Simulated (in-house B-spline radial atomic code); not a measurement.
## wB97X excitations of the livermorium ion Lv⁴⁺

Method: wB97X. Computed with an all-electron radial atomic-structure program (B-spline basis): linear response of the closed shell [Rn] 5f14 6d10 7s2 with the functional's adiabatic kernel; scalar-relativistic (spin-free one-electron X2C), finite nucleus, no spin-orbit coupling, no double excitations, S, P, D and F terms only; shells from n = 5 respond. Only terms of natural parity with L up to 3 were computed.

The configuration is carried over from the isoelectronic series.

Spin-orbit coupling is strong here, so these LS terms don't match observed levels.

Command:
```bash
python run_td.py task.json out
```
Settings (radii: box in bohr, nucleus in fm):
```
Z                        116
electrons                112
configuration            [Rn] 5f14 6d10 7s2
hamiltonian              x2c
method                   wb97x
box_radius               19.1
rms_radius               6.12259
intervals                70
```

Time taken, with all properties: 3.4 s on 1 thread of Intel(R) Xeon(R) 6975P-C (Granite Rapids), with other jobs on the host.

The lowest states, in the order of their Tamm-Dancoff energies; the method's threshold (minus the highest occupied level) is 60.32 eV. Labels give the largest channel, * marks a mixed state, and oscillator strengths are full-response dipole values. Semilocal kernels can invert the small singlet-triplet splittings of Rydberg terms. Energies in eV:

```tsv
state	full response	Tamm-Dancoff	oscillator strength
7s → 7p 3P	19.062	19.117	-
7s → 7p 1P	20.839	21.078	1.32
6d → 7p 3P	26.034	26.078	-
6d → 7p 3F	26.200	26.241	-
6d → 7p 1F	?	?	-
6d → 7p 1P	27.907	28.081	1.68
7s → 8s 3S	33.13	33.14	-
7s → 8s 1S	33.74	33.78	-
7s → 7d 3D	?	?	-
7s → 7d 1D	35.05	35.07	-
7s → 6f 3F	35.95	35.98	-
7s → 6f 1F	36.49	36.52	-
7s → 8p 3P	38.73	38.74	-
7s → 8p 1P	39.34	39.35	0.00829
6d → 8s 3D	40.71	40.71	-
6d → 8s 1D	40.88	40.89	-
6d → 7d 3S	42.08	42.10	-
6d → 7d 3D	42.53	42.54	-
6d → 6f 3P	42.66	42.70	-
6d → 7d 1D	42.72	42.73	-
6d → 6f 3F	43.28	43.30	-
7s → 9s 1S	43.84	43.85	-
```

(1) Where does 7s → 7d 3D lie?

(2) Where does 6d → 7p 1F lie?

(3) How large is the singlet-triplet splitting of 7s → 7p (P terms) in Tamm-Dancoff?

(4) What polarisabilities and dispersion coefficient does the method give?

## Answers

(1) At 35.04 eV in full response, 35.05 eV in Tamm-Dancoff.

(2) At 26.699 eV in full response, 26.709 eV in Tamm-Dancoff.

(3) 1.96 eV, from the unrounded values.

(4) Dipole 7.372 bohr³, quadrupole 15.53 bohr⁵, C6 56.79 hartree·bohr⁶ for two such species.
